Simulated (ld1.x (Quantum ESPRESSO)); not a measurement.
# Plane-wave convergence, TM potential for osmium (Os)

| Item | Value |
| --- | --- |
| Element | osmium (Os) |
| Generator | ld1.x (Quantum ESPRESSO) 7.5 |
| Type | norm-conserving Troullier–Martins (Kleinman–Bylander form) |
| Functional | PBEsol |
| Relativity | scalar-relativistic |
| Frozen core | [Kr] 4d10 4f14 |
| Valence charge | 16 |
| Reference configuration | 5s2 5p6 5d6 6s0 6p0 (charge +2) |
| Partial waves | 5s (bound): rc 1.80 bohr; 5p (bound): rc 1.75 bohr; 5d (bound): rc 2.40 bohr |
| Local potential | the d channel |
| Core correction | Bessel-smoothed model core inside 1.15 bohr |

The pseudo-atom Hamiltonian at the reference potential is diagonalised in spherical Bessel functions j_l(qr) that vanish at 20 bohr, with q² up to the cutoff. All-electron valence levels (Ry): 5s -7.9935, 6s -1.5276, 5p -5.0020, 6p -1.0019, 5d -1.6872.

Q: How do the lowest levels (Ry) of each channel move with the cutoff, and are there ghosts?

A:

```tsv
cutoff (Ry)	s #1	s #2	p #1	p #2	p #3	d #1	d #2	f #1	f #2	Σ f·Δε (mRy)
8	-7.8662	-1.4400	-4.1400	-0.8531	-0.3646	-1.1725	-0.4123	-0.3050	-0.1737	8514.5
12	-7.9514	-1.4699	-4.7268	-0.9456	-0.3925	-1.4227	-0.4508	-0.3070	-0.1753	3322.3
18	-7.9601	-1.4716	-4.9688	-1.0184	-0.4155	-1.6189	-0.4764	-0.3085	-0.1765	675.8
25	-7.9802	-1.4766	-4.9983	-1.0564	-0.4287	-1.6740	-0.4837	-0.3091	-0.1770	128.3
40	-7.9921	-1.4807	-5.0005	-1.0713	-0.4347	-1.6871	-0.4858	-0.3092	-0.1771	12.5
50	-7.9927	-1.4811	-5.0018	-1.0716	-0.4349	-1.6871	-0.4858	-0.3092	-0.1771	3.1
60	-7.9933	-1.4815	-5.0019	-1.0716	-0.4349	-1.6872	-0.4858	-0.3092	-0.1771	0.9
80	-7.9935	-1.4816	-5.0020	-1.0718	-0.4350	-1.6872	-0.4858	-0.3092	-0.1771	0.2
400	-7.9935	-1.4816	-5.0020	-1.0718	-0.4350	-1.6872	-0.4858	-0.3092	-0.1771	0.0
```

Result: no extra level below or beside the all-electron valence levels (s, p, d, f tested); 10 mRy is reached at 45 Ry and 1 mRy at 60 Ry.

Its largest configuration-test error is -1604 meV.

The calculation behind this took 1.6 s of wall time on one thread (processor not recorded).
